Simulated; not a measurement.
**Abstraction of F: C3H6F2 + InHF → C3H6F + InHF2**

Species: C3H6F2 `CC(F)CF`, singlet; InHF `[F][InH]`, doublet; C3H6F `C[CH]CF`, doublet; InHF2 `[F][InH][F]`, singlet. A radical takes F: the energy is the difference in strength between the C–F bond broken and the In–F bond made.

Shapes, held fixed at every level: PBE0-D4/def2-TZVP. Flexible molecules stand in one conformer, not always the lowest. Programs: an electronic-structure code. The zero-point and thermal change to 298 K, harmonic and unscaled (PBE0-D4/def2-TZVP), is -7.1 kJ/mol.

```json
{"level": "SPW92/def2-TZVPP", "kind": "LDA", "ΔH(298 K) (kJ/mol)": "+37.5", "less CCSD(T)/def2-TZVPP": "+29.3", "core time (sum over the molecules)": "11 s"}
{"level": "r2SCAN-D4/def2-TZVPP", "kind": "meta-GGA", "ΔH(298 K) (kJ/mol)": "+0.2", "less CCSD(T)/def2-TZVPP": "-8.0", "core time (sum over the molecules)": "36 s"}
{"level": "PBE0-D4/def2-TZVPP", "kind": "global hybrid", "ΔH(298 K) (kJ/mol)": "+11.8", "less CCSD(T)/def2-TZVPP": "+3.6", "core time (sum over the molecules)": "20 s"}
{"level": "B2PLYP/def2-TZVPP", "kind": "double hybrid", "ΔH(298 K) (kJ/mol)": "+6.4", "less CCSD(T)/def2-TZVPP": "-1.8", "core time (sum over the molecules)": "35 s"}
{"level": "CCSD(T)/def2-SVP", "kind": "coupled cluster or CI", "ΔH(298 K) (kJ/mol)": "+13.9", "less CCSD(T)/def2-TZVPP": "+5.7", "core time (sum over the molecules)": "35 s"}
{"level": "CCSD/def2-SVP", "kind": "coupled cluster or CI", "ΔH(298 K) (kJ/mol)": "+10.6", "less CCSD(T)/def2-TZVPP": "+2.4", "core time (sum over the molecules)": "–"}
{"level": "CCSD/def2-TZVPP", "kind": "coupled cluster or CI", "ΔH(298 K) (kJ/mol)": "+6.8", "less CCSD(T)/def2-TZVPP": "-1.4", "core time (sum over the molecules)": "–"}
{"level": "CCSD(T)/def2-TZVPP", "kind": "coupled cluster or CI", "ΔH(298 K) (kJ/mol)": "+8.2", "less CCSD(T)/def2-TZVPP": "0.0", "core time (sum over the molecules)": "13 min"}
```

The highest level, CCSD(T)/def2-TZVPP, gives ΔH(298 K) = +8.2 kJ/mol; the levels span +0.2 to +37.5. The column of differences is taken from that level and isn't an error. No measured value is set beside it here. Open shells run unrestricted unless RO is named. For atoms past krypton def2 sets carry core potentials with scalar relativity. Correlated rows may include outer-core shells of In, which these sets cover unevenly. Core time is wall time times threads, on shared x86 and Arm servers, and rough.

Run times: 28 timed runs behind this (inputs of 3 to 11 atoms) took 0.75 s to 1.8 min of wall time each (median 3.2 s), on 2 to 4 threads (processor not recorded). Of these: PBE0-D4/def2-TZVPP single point (4 runs), 1.4 to 2.3 s each; CCSD(T)/def2-SVP single point (4 runs), 1.2 to 3.8 s each; r2SCAN-D4/def2-TZVPP single point (4 runs), 2.2 to 4.2 s each; PBE0-D4/def2-TZVP vibrational analysis (4 runs), 14 to 93 s each; CCSD(T)/def2-TZVPP single point (4 runs), 8.6 s to 1.8 min each. This isn't a like-for-like benchmark. The program was a development build.
